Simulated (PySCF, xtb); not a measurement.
Te(F)(Et) (C2H5FTe), SMILES CC[Te]F.

xtb 6.7.1 with GFN2-xTB at its own geometry gives an orbital gap of 3.12 eV and a dipole moment of 3.60 D.

Geometry optimised at PBE0-D3(BJ)/def2-SVP. The def2 effective core potentials stand for the cores of Te; spin–orbit coupling is left out. The values are those of a single conformer.

Q: What does PBE0/def2-TZVP run with PySCF give? (Estimate from the structure and the level; the computed values follow.)

A: gap 3.98 eV (levels -6.17 and -2.19 eV), dipole 2.78 D.
